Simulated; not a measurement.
Calculated with an electronic-structure code (gas phase, PBE0-D4/def2-TZVP geometries, no zero-point term in ΔE). CCSD(T)/CBS is the MP2 limit (def2-TZVPP, def2-QZVPP) plus CCSD(T) − MP2 in def2-TZVPP, frozen cores. Functionals use def2-TZVPP. B3LYP here is the variant with VWN-RPA as its local correlation; programs differ in this. For Ge outer-core shells are correlated without core-valence functions, which leaves a few kJ/mol of doubt a bond. Scalar relativity is left out up to krypton. One conformer a species, not always the lowest.

Reaction (ligand exchange at a Ge–C bond): `N[SiH2][CH2][GeH3]` + `[NH2][GeH2][F]` → `[F][GeH2][NH][GeH3]` + `C[SiH2]N`

`N[SiH2][CH2][GeH3]`:

Z-matrix (Å, degrees):
```
Si
C 1 1.872
N 1 1.718 2 115.9
H 1 1.489 2 108.9 3 120.9
H 1 1.488 2 107.6 3 -119.6
Ge 2 1.957 1 113.2 3 48.6
H 2 1.095 1 109.2 3 169.5
H 2 1.094 1 110.6 3 -72.7
H 3 1.006 1 121.3 2 -77.1
H 3 1.006 1 121.5 2 73.7
H 6 1.540 2 111.1 1 165.3
H 6 1.539 2 110.2 1 -74.3
H 6 1.541 2 110.1 1 45.1
```

`[NH2][GeH2][F]`:

```xyz
7

N     0.925   -0.594    0.356
Ge   -0.457    0.510   -0.034
F    -1.476   -0.155   -1.294
H     0.682   -1.483    0.767
H     1.605   -0.731   -0.377
H     0.088    1.819   -0.610
H    -1.366    0.635    1.191
```

`[F][GeH2][NH][GeH3]`:

Z-matrix (Å, degrees):
```
Ge
N 1 1.807
F 1 1.750 2 110.3
H 1 1.532 2 110.3 3 115.6
H 1 1.531 2 109.4 3 -115.0
Ge 2 1.843 1 125.5 3 73.5
H 2 1.010 1 114.8 3 -80.8
H 6 1.538 2 108.5 1 144.7
H 6 1.535 2 105.8 1 25.5
H 6 1.540 2 111.8 1 -94.7
```

`C[SiH2]N`:

Z-matrix (Å, degrees):
```
C
Si 1 1.871
H 1 1.093 2 111.2
H 1 1.094 2 110.5 3 119.8
H 1 1.093 2 111.2 3 -120.4
N 2 1.720 1 116.4 3 60.2
H 2 1.489 1 108.4 3 -179.4
H 2 1.489 1 108.4 3 -60.3
H 6 1.007 2 120.7 1 73.7
H 6 1.007 2 120.7 1 -73.5
```

Problem. Is it downhill or uphill in electronic energy at CCSD(T)/CBS, and by how much? (An estimate is asked.)

Solution. Computed: Downhill: ΔE = -0.15 eV.

Problem. What do these levels give: PBE-D4, B3LYP-D4, ωB97X-V, ωB97M-V, HF/def2-TZVPP, MP2/def2-TZVPP, CCSD(T)/def2-TZVPP, HF/def2-QZVPP, MP2/def2-QZVPP, SCS-MP2/def2-QZVPP, HF/CBS(def2), CCSD/CBS(def2)? (Best estimate.)

Solution. The calculation gave: PBE-D4 -0.10, B3LYP-D4 -0.17, ωB97X-V -0.17, ωB97M-V -0.15, HF/def2-TZVPP -0.29, MP2/def2-TZVPP -0.17, CCSD(T)/def2-TZVPP -0.17, HF/def2-QZVPP -0.30, MP2/def2-QZVPP -0.16, SCS-MP2/def2-QZVPP -0.20, HF/CBS(def2) -0.30, CCSD/CBS(def2) -0.16 eV.

Largest T1 diagnostic among the species: 0.012.

In def2-TZVPP, CCSD(T) changes the Hartree–Fock value by +0.12 eV (the triples alone add +0.01 eV) and MP2 changes it by +0.12 eV.

Wall times of runs on species here (7 to 13 atoms): PBE-D4/def2-TZVPP single point (4 runs), 1.8 to 3.4 s each on 2 to 4 threads; B3LYP-D4/def2-TZVPP single point (4 runs), 3.3 to 7.5 s each on 2 to 4 threads; wB97X-V/def2-TZVPP single point (4 runs), 8 to 12 s each on 2 to 4 threads; wB97M-V/def2-TZVPP single point (4 runs), 9 to 19 s each on 2 to 4 threads; PBE0-D4/def2-TZVP relaxation (4 runs), 17 to 55 s each on 2 to 4 threads, plus one NVIDIA H100 GPU for one of the runs; PBE0-D4/def2-TZVP vibrational analysis (3 runs), 46 to 96 s each on 2 threads, plus one NVIDIA H100 GPU for one of the runs. They ran on AMD EPYC 7R13 or Arm Neoverse V2 (where recorded). Some hosts and some GPUs were shared with other jobs. The program was a development build.
